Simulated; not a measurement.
Isomers of C12H14CrN2O4S2⁻ (quartet), relaxed with PBE-D4/def2-SVP; total energies from the program at PBE0-D4/def2-TZVP.

```
isomer                                 description  energy (Eh)
     A  trans-[Cr(NCS)2(acac)2]- (C12H14CrN2O4S2⁻)  -2716.18094
     B    cis-[Cr(NCS)2(acac)2]- (C12H14CrN2O4S2⁻)  -2716.17762
```

Single mean-field runs in def2-TZVP are fitted with def2-universal-jkfit.

Task: Work out the relative energies (1 Eh = 2625.5 kJ/mol) and the Boltzmann populations at 800 K from electronic energies alone (R = 8.314 J/mol/K).

Result: ΔE: A 0.0, B 8.7 kJ/mol. RT = 6.65 kJ/mol. Factors exp(−ΔE/RT): A 1, B 0.27; sum 1.270. Populations: A 78.7 %, B 21.3 %. Zero-point energy, vibrational entropy and symmetry numbers are left out and can shift these; an error of 4 kJ/mol changes a ratio by a factor of 1.8. Over the other density-functional and correlated levels in def2 sets, the gap between A and B ranges from 7 to 10 kJ/mol.

Run times: of two timed runs behind this (PBE0-D4/def2-TZVP single point; inputs of 35 atoms), the shorter took 6 s of wall time and the longer 12 s, on one NVIDIA H100 GPU, with 4 threads of AMD EPYC 7R13. The hosts and some GPUs were shared with other jobs. The program was a development build.
